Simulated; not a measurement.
Program: an electronic-structure code. Geometries: PBE0-D4/def2-TZVP. ΔE: electronic, gas phase. CCSD(T)/CBS is the MP2 limit (def2-TZVPP, def2-QZVPP) plus CCSD(T) − MP2 in def2-TZVPP, frozen cores. This one scheme is used for every species. DFT in def2-TZVPP. B3LYP here is the variant with VWN-RPA as its local correlation; programs differ in this. One conformer a species, not always the lowest.

Reaction (cleavage of the B–Si bond): `C=C(O)B[SiH3]` + H–F → `C=C(O)BF` + SiH₄

CCSD(T)/CBS gives -36.5 kcal/mol.

**Question.** Another level gave -38.7 kcal/mol. Which?
A. B3LYP-D4/def2-TZVPP
B. PBE-D4/def2-TZVPP
C. PBE0/def2-TZVPP
D. B3LYP/def2-TZVPP

**Answer.** A. B3LYP-D4 -38.7, PBE0 -36.6, B3LYP -40.7, PBE-D4 -34.4 kcal/mol.

Largest T1 diagnostic among the species: 0.014.

In def2-TZVPP, CCSD(T) changes the Hartree–Fock value by +8.0 kcal/mol (the triples alone add +1.1 kcal/mol) and MP2 changes it by +7.5 kcal/mol. From PBE to PBE0 (25 % exact exchange), in def2-TZVPP and without D4, ΔE moves by −0.9 kcal/mol.

CCSD(T)/CBS has its own doubt, a few kJ/mol and more with outer-core shells, so smaller differences from it don't rank the levels.

Wall-clock times of runs on species here (2 to 12 atoms): PBE-D4/def2-TZVPP single point (4 runs), 0.2 to 2.8 s each; CCSD(T)/def2-TZVPP single point (4 runs), 0.25 s to 2.4 min each. They ran on 2 to 4 threads of Arm Neoverse V1 or Arm Neoverse V2 (where recorded). Some hosts were shared with other jobs. The program was a development build.
